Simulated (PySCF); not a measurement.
## Electron correlation in Lr⁷²⁺ (lawrencium, charge +72)

Starting occupation: [Ar] 3d10 4s2 4p1, 4p3/2 with m_j = +3/2. All numbers are calculated (PySCF 2.14, X2C-1e with screened-nucleus spin-orbit coupling, Gaussian nucleus, in an even-tempered Gaussian basis (15 s from 15 bohr⁻², ratio 2.8; 14 p from 20 bohr⁻², ratio 2.8; 8 d from 35 bohr⁻², ratio 2.8; 4 f from 78 bohr⁻², ratio 3)). Frozen: [Ne]; 21 electrons correlated; the 70 highest virtual spinors left out.

MP2 pair energies summed by pair of shells (mhartree):

```
       pair   energy  share (%)
3d3/2-3d5/2  -189.44       20.4
3d5/2-3d5/2  -133.91       14.4
3d5/2-3p3/2   -64.99        7.0
3d3/2-3d3/2   -58.57        6.3
3d5/2-4s1/2   -53.66        5.8
4s1/2-4s1/2   -51.30        5.5
3d3/2-3p3/2   -45.16        4.9
4p3/2-4s1/2   -34.96        3.8
3d3/2-4s1/2   -34.68        3.7
3d5/2-3p1/2   -32.92        3.5
3p1/2-3p3/2   -28.13        3.0
3p3/2-3p3/2   -25.48        2.7
3d5/2-3s1/2   -24.65        2.7
3d3/2-3p1/2   -21.94        2.4
3p3/2-4s1/2   -21.51        2.3
3d5/2-4p3/2   -19.36        2.1
3d3/2-3s1/2   -17.32        1.9
3p3/2-3s1/2   -13.31        1.4
3d3/2-4p3/2   -12.43        1.3
3p1/2-3s1/2    -8.53        0.9
3p1/2-4s1/2    -7.72        0.8
3p3/2-4p3/2    -7.68        0.8
3p1/2-3p1/2    -7.27        0.8
3s1/2-3s1/2    -4.20        0.5
3s1/2-4s1/2    -4.10        0.4
3p1/2-4p3/2    -3.39        0.4
3s1/2-4p3/2    -1.71        0.2
```

Total MP2 correlation energy: -928.35 mhartree.

At this charge the one-electron X2C treatment keeps the bare 1/r₁₂, with no two-electron picture change or Breit term. The effect here is smaller than on the frozen 1s shell.
